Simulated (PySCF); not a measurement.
Ga(H)(OH)2(OH2) (GaH₅O₃), SMILES O.[OH][GaH][OH] (of its parts, which are bonded in the computed structure), neutral, multiplicity 1. Atoms are numbered in the order given.

```xyz
9

Ga     0.3134     0.3583     0.0000
H      1.7570     0.9435     0.0000
O     -0.7182     0.2541     1.4907
H     -0.4372     0.7704     2.2513
O     -0.7182     0.2541    -1.4907
H     -0.4372     0.7704    -2.2513
O      0.2075    -1.7587     0.0000
H     -0.3829    -1.7947    -0.7754
H     -0.3829    -1.7947     0.7754
```
Charge 0, spin multiplicity 1.

Coordinates come from a ωB97X-D3(BJ)/def2-SVP optimisation. One conformer was computed; it need not be the lowest.

Two levels are set side by side: PBE/pcSseg-1 (PySCF) and PBE0/pcSseg-1 (PySCF). GIAO shifts against H2O (¹⁷O), TMS (¹H) at the same level; non-relativistic, no solvent, atoms listed together averaged. Differences are taken from unrounded values.

```
quantity                PBE0
----------------------  ----
δ(¹H) of H2 (ppm)       5.18
δ(¹⁷O) of O3, O5 (ppm)  45.1
δ(¹H) of H4, H6 (ppm)   1.52
δ(¹⁷O) of O7 (ppm)      67.9
δ(¹H) of H8, H9 (ppm)   3.91
```

Q: What does PBE give, and how far is it from PBE0? (Estimate from the structure and the level; the computed values follow.)

A: 
| quantity | PBE | PBE minus PBE0 |
|---|---|---|
| δ(¹H) of H2 (ppm) | 5.63 | 0.44 |
| δ(¹⁷O) of O3, O5 (ppm) | 61.5 | 16.4 |
| δ(¹H) of H4, H6 (ppm) | 1.73 | 0.21 |
| δ(¹⁷O) of O7 (ppm) | 77.8 | 9.9 |
| δ(¹H) of H8, H9 (ppm) | 3.60 | -0.32 |

Rough cost on one machine, each run with all the roots and properties that it gave: PBE0 against PBE within a factor of 2.
